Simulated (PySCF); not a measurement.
Al2Br4F2, neutral, multiplicity 1. Atoms are numbered in the order given.

```xyz
8

Al     0.0000     0.0000     1.4113
Al     0.0000     0.0000    -1.4113
F     -1.1719     0.0000     0.0000
Br     0.0000     1.9855     2.4370
Br     0.0000    -1.9855     2.4370
F      1.1719     0.0000     0.0000
Br     0.0000     1.9855    -2.4370
Br     0.0000    -1.9855    -2.4370
```

Geometry optimised at B3LYP-D3(BJ)/def2-SVP. The isomer is the one that the SMILES or the coordinates give; other isomers of the formula were not compared.

Level of theory: CAM-B3LYP/def2-SVP run with PySCF.

Atomic charges (e):

```
atom  IAO  Mulliken
----  ---  --------
Al1   [?]      0.84
Al2   [?]      0.84
F3    [?]     -0.38
Br4   [?]     -0.23
Br5   [?]     -0.23
F6    [?]     -0.38
Br7   [?]     -0.23
Br8   [?]     -0.23
```

### Question
Some entries are withheld; supply them. (An estimate is asked for; the answer gives what the named calculation found.)

### Answer

- Al1, IAO: 1.01
- Al2, IAO: 1.01
- F3, IAO: -0.49
- Br4, IAO: -0.26
- Br5, IAO: -0.26
- F6, IAO: -0.49
- Br7, IAO: -0.26
- Br8, IAO: -0.26
